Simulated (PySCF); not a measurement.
The scaffold cyclopropyl-X carries different groups X. Gas-phase values, no solvent. One relaxed conformer stands for each flexible species; it need not be the lowest. Strings in code marks are SMILES.

The HOMO from two functionals at the same geometries (B3LYP-D3(BJ)/def2-TZVP), both in PySCF: PBE-D3(BJ)/def2-TZVP and M06-2X/def2-TZVP. 

```
species                                             PBE-D3(BJ)/def2-TZVP (eV)
--------------------------------------------------  -------------------------
X = methoxy (`COC1CC1` (C–O–C–C torsion 83°))                           -5.71
X = amino (`C1C(N)C1`)                                                  -5.42
X = silyl                                                               -7.05
X = methylthio (`C1(CC1)SC` (C–S–C–C torsion 76°))                      -5.05
X = vinyl                                                               -5.77
X = methylamino                                                         -5.05
```

### Question
What does M06-2X/def2-TZVP give for each?

### Answer

- X = methoxy (`COC1CC1` (C–O–C–C torsion 83°)): -8.63
- X = amino (`C1C(N)C1`): -8.32
- X = silyl: -9.42
- X = methylthio (`C1(CC1)SC` (C–S–C–C torsion 76°)): -7.46
- X = vinyl: -8.00
- X = methylamino: -7.87
Over these rows, drawn at random from the members with no instability flagged (it was tested for open shells, ions and some series alone), PBE minus M06-2X: mean +2.61 eV, from +2.22 eV to +2.93 eV.
